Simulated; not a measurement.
The numbers below are computed, except where a source is named.
Species: the zirconium ion Zr39+. Configuration: 1s1.

Level of theory: scalar-relativistic Kohn-Sham, r2SCAN, spin-unpolarised, spherical densities, finite nucleus; meta-GGA in the generalised Kohn-Sham scheme; Fermi nuclear charge, rms radius 4.2694 fm; without spin polarisation the odd electron is poorly described (a radial shooting solver on a logarithmic mesh with Libxc functionals).

Energy parts (Ry):
total: -1630.32388
kinetic: 1704.35614
electron-nucleus: -3340.01199
Hartree: 25.77676
exchange-correlation: -20.44479

Orbitals (lengths in bohr, moments of r in powers of bohr; <r^-3> diverges for s and p1/2; r(90%) holds 90 % of the orbital's charge):
1s: occ. 1; eigenvalue (Ry) -1611.504; <r^2> 0.001790; r(90%) 0.0652; <1/r> 41.75

The highest occupied level is 1s at -21926 eV. The density falls to 0.001 e/bohr^3 at r = 0.21 bohr. Summed over all electrons, <r^2> = 0.001790 bohr^2, which gives a Langevin (diamagnetic) susceptibility term of -0.00142 x 10^-6 cm^3/mol. The electron density at the nucleus is 3.453e+04 e/bohr^3 (large components only).

Run time: the run behind this took 0.02 s on one thread (processor not recorded).
